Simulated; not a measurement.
Harmonic frequencies (cm⁻¹) at PBE0-D4/def2-TZVP from the program: 68, 144, 148, 164, 168, 177, 205, 211, 226, 568, 598, 649, 677, 693, 699, 716, 782, 850, 857, 876, 914, 1175, 1262, 1269, 1278, 1442, 1445, 1447, 1455, 1455, 1464, 2563, 2641, 3041, 3042, 3043, 3122, 3122, 3123, 3129, 3129, 3133.

**Question.** Which molecule is it?
A. `NB(Br)O[SiH3]`
B. `B[Si](C)(C)C`
C. `CB(C)C[SiH3]`
D. `CCBCC`

**Answer.** B.

Wall-clock times of runs on species here: PBE0-D4/def2-TZVP vibrational analysis (4 runs), 3.4 to 6.5 min each. They ran on 4 threads of AMD EPYC or Arm Neoverse V1. Shared hosts; development build.
